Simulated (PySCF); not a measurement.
Species: `F[C@@H]1CCO[SiH2]1`. The columns A, B, C and D hold Mulliken, IAO, Hirshfeld and ESP-fitted charges (e) of one PBE0/pcSseg-1 density (PySCF), in a shuffled order. Coordinates in Å (PBE0-D3(BJ)/def2-SVP); the density's dipole moment is (-1.03, -1.17, 1.03) D.

| atom | x | y | z | A | B | C | D |
| --- | --- | --- | --- | --- | --- | --- | --- |
| F1 | 0.030 | -0.768 | -1.853 | -0.330 | -0.121 | -0.339 | -0.231 |
| C2 | 0.047 | -0.982 | -0.478 | -0.099 | -0.028 | -0.086 | +0.029 |
| C3 | -1.085 | -0.198 | 0.169 | -0.289 | -0.085 | -0.309 | -0.066 |
| C4 | -0.657 | 1.269 | 0.235 | -0.050 | +0.004 | +0.097 | -0.036 |
| O5 | 0.693 | 1.323 | 0.659 | -0.644 | -0.244 | -0.634 | -0.408 |
| Si6 | 1.555 | -0.065 | 0.266 | +0.959 | +0.398 | +0.828 | +0.549 |
| H7 | -0.042 | -2.065 | -0.296 | +0.143 | +0.043 | +0.130 | +0.061 |
| H8 | -2.030 | -0.337 | -0.382 | +0.152 | +0.049 | +0.145 | +0.062 |
| H9 | -1.232 | -0.582 | 1.194 | +0.143 | +0.048 | +0.137 | +0.060 |
| H10 | -0.758 | 1.738 | -0.762 | +0.132 | +0.037 | +0.119 | +0.098 |
| H11 | -1.276 | 1.845 | 0.940 | +0.147 | +0.047 | +0.128 | +0.089 |
| H12 | 2.631 | 0.187 | -0.731 | -0.126 | -0.071 | -0.099 | -0.094 |
| H13 | 2.128 | -0.695 | 1.492 | -0.138 | -0.077 | -0.115 | -0.113 |

Problem. Which column most likely holds the ESP-fitted charges?

Solution. D. Σ q r misses the density's dipole by 0.03 D (D), 0.91 D (B), 1.19 D (C), 1.61 D (A). Charges fitted to the outside potential are the only set here that is tied to the molecule's multipoles.

Problem. And the Hirshfeld charges?

Solution. B. The mean sizes are 0.096 e (B), 0.146 e (D), 0.244 e (C), 0.258 e (A), and Hirshfeld charges are commonly the smallest of these schemes.

As computed, A = IAO, B = Hirshfeld, C = Mulliken, D = ESP-fitted. Hydrogens on carbon: IAO +0.13 to +0.15, Hirshfeld +0.04 to +0.05, Mulliken +0.12 to +0.14, ESP-fitted +0.06 to +0.10 e.

The Mulliken scheme gives each basis function's population to the atom it is centred on and halves the overlap population of two atoms between them. The IAO scheme projects the occupied orbitals on a minimal set of polarised atomic orbitals and counts the electrons in each atom's part of it.

Geometry: PBE0-D3(BJ)/def2-SVP, one conformer, isolated molecule.

Timing: the PBE0/pcSseg-1 NMR shielding run behind this (13 atoms in its input) took 17 s (wall time) on one thread of Arm Neoverse V1, with a peak memory of 0.75 GiB. The host was shared with other jobs.
